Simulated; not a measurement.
Isoelectronic series with 42 electrons, each ion in its NIST ground configuration. Calculated with a radial shooting solver on a logarithmic mesh with Libxc functionals: scalar-relativistic Kohn-Sham, PBEsol, spin-polarised, spherical densities, finite nucleus; open shells are filled with parallel spins first (spin-orbit coupling, left out, can overturn this in heavy ions); Fermi nuclear charge, rms radius of each element as measured or else 0.836 A^(1/3) + 0.57 fm. Total energies (hartree) and orbital eigenvalues (eV):

| ion | configuration | E (hartree) | 4d down | 4d up | 4p down |
|---|---|---|---|---|---|
| La15+ | [Kr] 4d6 | -8410.8679 | -379.6315 | -385.6417 | -480.2253 |
| Sm20+ | [Kr] 4d6 | -10265.1025 | -600.1759 | -607.2489 | -725.6633 |
| Ho25+ | [Kr] 4d6 | -12330.0513 | -865.0115 | -873.1332 | -1017.579 |
| Hf30+ | [Kr] 4d6 | -14614.3589 | -1173.944 | -1183.108 | -1356.364 |
| Ir35+ | [Kr] 4d6 | -17128.4285 | -1526.987 | -1537.193 | -1742.672 |
| Pb40+ | [Kr] 4d6 | -19884.4805 | -1924.280 | -1935.531 | -2177.344 |
| Fr45+ | [Kr] 4d6 | -22897.0313 | -2366.050 | -2378.351 | -2661.382 |
| U50+ | [Kr] 4d6 | -26183.9921 | -2852.585 | -2865.943 | -3195.934 |
| Bk55+ | [Kr] 4d6 | -29768.3041 | -3384.220 | -3398.647 | -3782.290 |
| No60+ | [Kr] 4d6 | -33675.3664 | -3961.350 | -3976.858 | -4421.905 |
| Bh65+ | [Kr] 4d6 | -37939.5816 | -4584.393 | -4601.000 | -5116.377 |

Run times: 11 timed runs behind this took 0.19 to 0.21 s of wall time each (median 0.19 s), on one thread (processor not recorded).
